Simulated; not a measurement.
The structure below was handed to an optimiser as a first guess. CHF, start shape: linear.

```xyz
3

C      0.0000     0.0000     0.0877
H      0.0000     0.0000     1.1706
F      0.0000     0.0000    -1.2583
```
Charge 0, spin multiplicity 1.

Level of theory: frozen-core CCSD(T)/def2-TZVP, restricted.

After 5 energy evaluations the energy has fallen by 1.60 kcal/mol and the intended bonds are there, in a shape that is linear. The end point (C∞v): saddle of order 2, 1939i, 1912i cm⁻¹. The lowest imaginary mode moves mainly H2. The symmetry of the start probably held the run here.
Followed downhill from there, the structure relaxes by a further 78.4 kcal/mol and now the bonds are those of the previous point, in a shape that is bent, 102° (now against before: C–H 1.12 against 1.06 Å; sorted bond angles differing by up to 78°). The end point (Cs): minimum.

Final geometry:
Bonds (Å): C1–H2 1.125, C1–F3 1.312; angles (°): H2–C1–F3 102.4.

The log notes that the restricted HF determinant, a minimum among restricted ones, is lowered by spin polarisation, as is common in HF with low-lying triplets, stretched bonds or diradicals. The multiplicity was held at 1; other spin states were not compared, and one may lie lower. At the first point: This linear structure has bending modes that are not degenerate, as happens for one component of a Π or Δ state; one real determinant describes such a state only in part, and the triplet of the same configuration is expected lower. Bonds are judged by distance (1.2 times the sum of covalent radii, 1.32 for bridging hydrogen, 1.5 where pieces are held stiffly; atoms across a flat four-ring of two O, N, S or halogen bridges, and doubly bridged s-block atoms, are not joined).
